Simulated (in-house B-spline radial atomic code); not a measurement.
TDHF excitations of No III (No2+)

Method: TDHF. Computed with an all-electron radial atomic-structure program (B-spline basis): linear response of the closed shell [Rn] 5f14 with bare exchange (time-dependent Hartree-Fock); scalar-relativistic (spin-free one-electron X2C), finite nucleus, no spin-orbit coupling, no double excitations, S, P, D and F terms only; shells from n = 4 respond. Only terms of natural parity with L up to 3 were computed.

Spin-orbit coupling is strong here, so these LS terms don't match observed levels.

Command:
```bash
python run_td.py task.json out
```
Settings (radii: box in bohr, nucleus in fm):
```
Z                        102
electrons                100
configuration            [Rn] 5f14
hamiltonian              x2c
method                   hf
box_radius               29.48
rms_radius               5.89892
intervals                72
```

Run time, properties included: 14 s on 1 thread of Arm Neoverse N1 (shared host).

The lowest states, in the order of their Tamm-Dancoff energies; the method's threshold (minus the highest occupied level) is 28.674 eV. Labels give the largest channel, * marks a mixed state, and oscillator strengths are full-response dipole values. Energies in eV:

```csv
state,full response,Tamm-Dancoff,oscillator strength
5f → 7s 3F,7.401,7.438,-
5f → 7s 1F,?,?,-
5f → 6d 3P,7.529,7.817,-
5f → 6d 3F,9.078,9.202,-
5f → 6d 1F,9.794,9.808,-
5f → 6d 1P,?,?,?
5f → 7p 3D,13.535,13.555,-
5f → 7p 1D,13.827,13.847,-
5f → 8s 3F,18.470,18.476,-
5f → 8s 1F,18.522,18.525,-
5f → 7d 3P,19.367,19.395,-
5f → 7d 3F,19.616,19.632,-
5f → 7d 1F,19.729,19.731,-
5f → 7d 1P,19.702,19.749,2.6e-05
5f → 8p 3D,20.608,20.615,-
5f → 8p 1D,20.708,20.714,-
```

Question: Where does 5f → 7s 1F lie?

Answer: At 7.635 eV in full response, 7.651 eV in Tamm-Dancoff.

Question: Where does 5f → 6d 1P lie?

Answer: At 10.165 eV in full response, 10.626 eV in Tamm-Dancoff, oscillator strength 0.275.

Question: How large is the singlet-triplet splitting of 5f → 7s (F terms) in Tamm-Dancoff?

Answer: 0.213 eV, from the unrounded values.

Question: What polarisabilities and dispersion coefficient does the method give?

Answer: Dipole 8.012 bohr³, quadrupole 17.82 bohr⁵, C6 56.99 hartree·bohr⁶ for two such species.
